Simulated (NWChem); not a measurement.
Molecule: C2H5NOSi; SMILES CC1=N[SiH2]O1

```xyz
10

C      0.0060     2.1915    -0.0001
C      0.0976     0.7030     0.0014
N      1.1667    -0.0462     0.0083
Si    -0.0106    -1.3865    -0.0005
O     -1.1083    -0.0014    -0.0068
H     -0.5752     2.5322     0.8804
H      1.0173     2.6330     0.0166
H     -0.5442     2.5317    -0.9006
H     -0.1258    -2.2234    -1.2379
H     -0.1447    -2.2259     1.2333
```
Atoms are numbered in this order, from 1.

All runs: NWChem. Pople sets run with spherical d functions. The geometry was optimised at PBE-D3(BJ)/def2-SVP. B3LYP is NWChem's, with the RPA form of VWN correlation. Atomic charges in e: unrestrained fits to the electrostatic potential beside Mulliken populations; buried atoms are poorly determined by the fit.

For level Hartree-Fock/6-31G*:

```
Quantity      Result
------------  ------
Mulliken C1    -0.58
Mulliken C2     0.69
Mulliken N3    -0.71
ESP Si4         1.10
Mulliken Si4    1.06
Mulliken O5    -0.79
```

Problem. What are these values for level B3LYP/def2-SVP?

Solution. 
| Quantity | Value |
|---|---|
| Mulliken C1 | 0.09 |
| Mulliken C2 | 0.12 |
| Mulliken N3 | -0.35 |
| ESP Si4 | 0.96 |
| Mulliken Si4 | 0.65 |
| Mulliken O5 | -0.45 |
